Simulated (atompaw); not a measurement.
**europium: variants of one PAW (atompaw) potential**

Base potential:

- Element: europium
- Generator: atompaw 4.2.0.5
- Type: PAW
- Functional: LDA (PW92)
- Relativity: scalar-relativistic
- Frozen core: [Kr] 4d10 5s2
- Valence charge: 15
- Reference configuration: 4f7 5p6 5d0 6s1 6p1
- Partial waves: 6s (bound); 6s channel at 0.8 Ry; 5p (bound); 6p (bound); 5d (bound, empty); 5d channel at 2.3 Ry; 4f (bound); 4f channel at 0.05 Ry
- Local potential: troulliermartins scheme with l = 4 at 0.5 Ry, radius 2.40 bohr
- Core correction: smooth core density matched at 2.95 bohr
- Augmentation charge: besselshape compensation charge, radius 3.00 bohr; PAW radius 3.00 bohr; waves and projectors: bloechl

Cutoffs, loose and tight: the cutoffs (Ry, on a coarse ladder) from which the occupation-weighted sum of valence levels, in a spherical-Bessel basis at the reference potential, stays within 10 and 1 mRy of its value at 400 Ry. They see the waves, projectors and local potential, not the compensation charge or the core. A dash means not determined.

A true bound ghost makes a file unfit for plane-wave use even where its test errors are small: the radial tests pick states by their node count and pass the ghost by.

| change | outcome | cutoff, loose | cutoff, tight | bound ghosts |
| --- | --- | --- | --- | --- |
| base | generated | 35 Ry | 45 Ry | s |
| reference 4f7 5p6 5d0 6s2 6p0 | generated | 35 Ry | 45 Ry | s |
| augmentation besselshape compensation charge, radius 1.88 bohr; PAW radius 3.00 bohr; waves and projectors: bloechl | generated | 35 Ry | 45 Ry | s |
| all radii scaled by about 0.87 (s 2.60, p 2.38, d 2.60, f 0.90 bohr); local potential troulliermartins scheme with l = 4 at 0.5 Ry, radius 2.08 bohr; augmentation besselshape compensation charge, radius 2.60 bohr; PAW radius 2.60 bohr; waves and projectors: bloechl; core correction smooth core density matched at 2.56 bohr | failed: atompaw: The overlap operator has at least one negative eigenvalue! | – | – | – |
| waves 6s (bound): rc 3.00 bohr; 6s channel at 0.8 Ry: rc 3.00 bohr; 5p (bound): rc 2.75 bohr; 6p (bound): rc 3.00 bohr; 5d (bound): rc 3.00 bohr; 5d channel at 2.3 Ry: rc 3.00 bohr; 4f (bound): rc 1.05 bohr; 4f channel at 0.05 Ry: rc 1.05 bohr; augmentation besselshape compensation charge, radius 3.00 bohr; PAW radius 3.00 bohr; waves and projectors: custom rrkj vanderbiltortho | failed: atompaw: The overlap operator has at least one negative eigenvalue! | – | – | – |
| core [Xe], valence charge 9; reference 4f7 5d0 6s2 6p0; waves now 6s (bound); 6s channel at 0.25 Ry; 6p (bound); 6p channel at 4.45 Ry; 5d (bound); 5d channel at 2.5 Ry; 4f (bound); 4f channel at 0.1 Ry; local potential troulliermartins scheme with l = 4 at 0.5 Ry, radius 2.65 bohr; core correction smooth core density matched at 2.30 bohr; augmentation besselshape compensation charge, radius 2.75 bohr; PAW radius 3.00 bohr; waves and projectors: bloechl | failed: atompaw: The overlap operator has at least one negative eigenvalue! | – | – | – |
| functional PBE | generated | 35 Ry | 45 Ry | s |
| wave 6s channel at 0.8 Ry becomes 6s channel at 5.61 Ry | generated | 35 Ry | 45 Ry | s |
| augmentation sinc compensation charge, radius 3.00 bohr; PAW radius 3.00 bohr; waves and projectors: bloechl | generated | 35 Ry | 45 Ry | s |

Task: What comes out with this change to the base: local potential bessel scheme, radius 2.40 bohr?

Result: outcome: generated; cutoff, loose: 25 Ry; cutoff, tight: 35 Ry; bound ghosts: s.

Task: What comes out with this change to the base: local potential troulliermartins scheme with l = 4 at 0.5 Ry, radius 2.00 bohr?

Result: outcome: generated, no UPF (negative core plus compensation charge); cutoff, loose: 50 Ry; cutoff, tight: 70 Ry; bound ghosts: s.

Time and hardware: 11 timed runs behind this (3 unconverged or failed) lasted 14 to 53 s of wall time each (median 15 s), on one thread (processor not recorded).
